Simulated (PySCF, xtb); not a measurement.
Ga2(mu-F)2(F)4 (F6Ga2), SMILES [F][Ga]([F])[F].[Ga]([F])([F])[F] (of the two monomers; the molecule is their bridged dimer), neutral, multiplicity 1.

GFN2-xTB in xtb 6.7.1 at its own geometry gives an orbital gap of 5.22 eV and a dipole moment of 0.00 D.

Geometry: B3LYP-D3(BJ)/def2-SVP. The isomer is the one that the SMILES or the coordinates give; other isomers of the formula were not compared.

**Question.** What does CAM-B3LYP/def2-TZVP in PySCF give? (An estimate is asked for; the answer gives what the named calculation found.)

**Answer.** gap 11.79 eV (levels -13.50 and -1.71 eV), dipole 0.00 D.
